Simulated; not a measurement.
# CH3FGaN: where a starting geometry ends

The starting geometry of this gas-phase singlet was optimised with GFN2-xTB.

```xyz
7

C    -0.0333   -0.8611    0.6097
F    -0.3743    0.8055   -1.4901
Ga    0.5151    1.1722   -0.0250
N    -0.6595   -1.7526    0.2414
H    -1.2115   -2.5122   -0.1023
H    -0.2725    2.0398    0.9645
H     2.0360    1.1083   -0.1982
```

**Question.** Where would you expect an optimisation with r2SCAN-D4/def2-SVP to take it?

**Answer.** It keeps its bonds.

The energy falls by 0.16 eV over 10 steps:

```json
{"step": "1", "E − E(last) (eV)": "0.162"}
{"step": "2", "E − E(last) (eV)": "0.065"}
{"step": "3", "E − E(last) (eV)": "0.047"}
{"step": "4", "E − E(last) (eV)": "0.009"}
{"step": "5", "E − E(last) (eV)": "0.005"}
{"step": "6", "E − E(last) (eV)": "0.002"}
{"step": "7", "E − E(last) (eV)": "0.001"}
{"step": "8", "E − E(last) (eV)": "0.000"}
{"step": "9", "E − E(last) (eV)": "0.000"}
{"step": "10", "E − E(last) (eV)": "0.000"}
```

Final geometry (Å):

```yaml
atoms:
  - { symbol: C, position_ang: [-0.2129, -0.8046, 0.2862] }
  - { symbol: F, position_ang: [-0.2892, 1.2016, -1.6470] }
  - { symbol: Ga, position_ang: [0.5130, 1.2159, -0.0492] }
  - { symbol: N, position_ang: [-0.6902, -1.8664, 0.2706] }
  - { symbol: H, position_ang: [-1.1146, -2.7793, 0.2294] }
  - { symbol: H, position_ang: [-0.2661, 2.0303, 1.0344] }
  - { symbol: H, position_ang: [2.0601, 1.0025, -0.1244] }
```

Frequencies at the end are all real (lowest 72 cm⁻¹). Run with an electronic-structure code, 52 s on 2 threads of AMD EPYC (Zen 3), with other jobs on the host.
